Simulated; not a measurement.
One change: `C[CH2][Al]([OH])[Cl]` becomes `C[CH2][Al]([OH])[OH]`.

PBE0-D4/def2-TZVP geometries, multiplicity 1. Each molecule was computed in one conformer, which needn't be the lowest.

```
                                          property  `C[CH2][Al]([OH])[Cl]`
             HOMO–LUMO gap (B3LYP/def2-TZVPP) / eV                    7.37
             LUMO energy (ωB97M-V/def2-TZVPP) / eV                    1.28
  size of the dipole moment (B3LYP/def2-TZVPP) / D                    0.75
              HOMO–LUMO gap (PBE0/def2-TZVPP) / eV                    7.88
               HOMO–LUMO gap (PBE/def2-TZVPP) / eV                    5.78
size of the dipole moment (ωB97M-V/def2-TZVPP) / D                    0.74
```

(1) What does the change do to each property? (Estimate.)

## Answers

(1) The program gave:
```tsv
property	`C[CH2][Al]([OH])[OH]`	shift
HOMO–LUMO gap (B3LYP/def2-TZVPP) / eV	7.19	-0.18
LUMO energy (ωB97M-V/def2-TZVPP) / eV	1.41	0.13
size of the dipole moment (B3LYP/def2-TZVPP) / D	1.41	0.66
HOMO–LUMO gap (PBE0/def2-TZVPP) / eV	7.72	-0.16
HOMO–LUMO gap (PBE/def2-TZVPP) / eV	5.57	-0.21
size of the dipole moment (ωB97M-V/def2-TZVPP) / D	1.42	0.68
```

With PBE0 the HOMO rises by 0.35 eV and the LUMO rises by 0.20 eV, so the gap narrows by about 0.15 eV. PBE moves the HOMO by 0.39 eV and ωB97M-V by 0.32 eV. The zero-point energy changes by 31.7 kJ/mol with +3 modes. Dipoles are sizes alone; their direction can turn.

B3LYP here is the variant with VWN-RPA as its local correlation; programs differ in this.

Positive LUMOs are unbound, so they and the gaps depend on the basis.

Wall-clock times of runs on species here (11 to 12 atoms): PBE0-D4/def2-TZVPP single point (2 runs), 3 to 3.1 s each; B97M-V/def2-TZVPP single point (2 runs), 9 s each; wB97M-V/def2-TZVPP single point (2 runs), 11 to 12 s each; PBE0-D4/def2-TZVP relaxation (2 runs), 62 to 63 s each; PBE0-D4/def2-TZVP vibrational analysis (2 runs), 2.5 to 2.7 min each. They ran on 4 threads of Arm Neoverse V1 or Arm Neoverse V2. The hosts were shared with other jobs. The program was a development build.
